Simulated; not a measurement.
Reactions of `CC[N]([AlH2])[SiH3]`.

Gas-phase electronic energies from the program, PBE0-D4/def2-TZVP geometries. CCSD(T)/CBS adds triple-zeta CCSD(T) − MP2 to the extrapolated MP2 energy (def2 sets, frozen cores). This one scheme is used for every species. def2 core potentials past Kr. For Se, Sn outer-core shells are correlated without core-valence functions, which leaves a few kJ/mol of doubt a bond. Scalar relativity is left out up to krypton. Each species was taken in one conformer, which may not be the lowest. Close contacts that the SMILES don't draw, and that count in the energies: H···Al 1.95 Å in `BN([SiH3])[CH2][AlH2]`.

Order these by ΔE at CCSD(T)/CBS, lowest first. (An estimate is asked.)
A. `CC[N]([AlH2])[SiH3]` + `BN(C)[SiH3]` → `BN([SiH3])[CH2][AlH2]` + `CCN[SiH3]`
B. `CC[N]([AlH2])[SiH3]` + `[OH][Sn][O][SiH3]` → `[SiH3][O][Sn][O][SiH3]` + `CC[NH][AlH2]`
C. `CC[N]([AlH2])[SiH3]` → `[CH3][AlH][NH]C[SiH3]`
D. `CC[N]([AlH2])[SiH3]` + `CB[Se]C` → `C[Se][BH][AlH2]` + `CCN(C)[SiH3]`
E. `CC[N]([AlH2])[SiH3]` → `CC[NH][AlH2]` + `[SiH2]`
F. `CC[N]([AlH2])[SiH3]` → `[CH3][AlH][CH2]N[SiH3]`
G. `CC[N]([AlH2])[SiH3]` → `C[SiH](N)[CH2][AlH2]`
H. `CC[N]([AlH2])[SiH3]` → `C[NH][Al]([CH3])[SiH3]`

B (-56.6 kJ/mol), G (-31.9 kJ/mol), H (+4.6 kJ/mol), C (+27.0 kJ/mol), F (+74.0 kJ/mol), A (+92.5 kJ/mol), D (+197.3 kJ/mol), E (+284.1 kJ/mol).

Largest T1 diagnostic: 0.016, for `[OH][Sn][O][SiH3]`.

Wall-clock times of runs on species here: PBE0-D4/def2-TZVP vibrational analysis (12 runs), 0.9 s to 9 min each. They ran on 2 to 4 threads of various AMD EPYC, Arm Neoverse and Intel Xeon processors (where recorded), plus one NVIDIA H100 GPU for one of the runs. Some shared hosts and GPUs; development build.
